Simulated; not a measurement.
Molecule: AlCl, charge 0, multiplicity 3. SMILES: [Cl][Al]
This triplet is an excited state; the ground state of AlCl is the closed-shell singlet. The affinities below are measured from the triplet, so they include the singlet-triplet gap and are much larger than the electron affinity of ground-state AlCl.
Geometry: optimised at B3LYP-D3(BJ)/def2-TZVP.

Wanted: vertical electron affinity (to the doublet state of charge -1; a negative value means that the extra electron is unbound and the number depends on the basis; each state is the SCF solution reached for its spin), in eV. Cores are frozen in MP2, double hybrids, RPA and coupled cluster. Open shells: UHF or UKS. Spin-orbit coupling is left out. No relativistic terms. Only the aug- sets hold the full diffuse shells that anions need, so the other rows hang on the basis. Basis-set limits of correlation are two-point, X^-3; Hartree-Fock from the larger set. The bracket is a focal-point correction in the basis named.

```
level                                                                      program  vertical electron affinity (eV)
-------------------------------------------------------------------------  -------  -------------------------------
HF/def2-QZVPPD                                                             unnamed                             1.73
PBE0/def2-TZVPD                                                            unnamed                             2.80
wB97M-V/def2-TZVPD                                                         unnamed                              ___
wB97X-V/def2-TZVPD                                                         unnamed                             2.89
MP2/aug-cc-pV(T+d)Z                                                        unnamed                              ___
RI-MP2/CBS(aug-cc-pV(T+d)Z,aug-cc-pV(Q+d)Z)                                unnamed                             2.83
SCS-MP2/def2-TZVPPD                                                        unnamed                             2.66
SCS-MP2/aug-cc-pV(Q+d)Z                                                    unnamed                             2.91
CCSD/aug-cc-pV(T+d)Z                                                       unnamed                             2.92
CCSD/aug-cc-pV(Q+d)Z                                                       unnamed                              ___
CCSD/CBS(aug-cc-pV(T+d)Z,aug-cc-pV(Q+d)Z)                                  unnamed                             2.96
CCSD(T)/def2-TZVPPD                                                        unnamed                             2.81
RI-MP2/CBS(aug-cc-pV(T+d)Z,aug-cc-pV(Q+d)Z)+[CCSD(T)-MP2]/aug-cc-pV(D+d)Z  unnamed                              ___
RI-MP2/CBS(def2-TZVPPD,def2-QZVPPD)+[CCSD(T)-MP2]/def2-SVPD                unnamed                             3.02
CCSD(T)/CBS(aug-cc-pV(T+d)Z,aug-cc-pV(Q+d)Z)                               unnamed                              ___
```

**Question.** What belongs in the gaps?

**Answer.** 
- wB97M-V/def2-TZVPD, vertical electron affinity (eV): 3.01
- MP2/aug-cc-pV(T+d)Z, vertical electron affinity (eV): 2.75
- CCSD/aug-cc-pV(Q+d)Z, vertical electron affinity (eV): 2.94
- RI-MP2/CBS(aug-cc-pV(T+d)Z,aug-cc-pV(Q+d)Z)+[CCSD(T)-MP2]/aug-cc-pV(D+d)Z, vertical electron affinity (eV): 3.09
- CCSD(T)/CBS(aug-cc-pV(T+d)Z,aug-cc-pV(Q+d)Z), vertical electron affinity (eV): 3.03
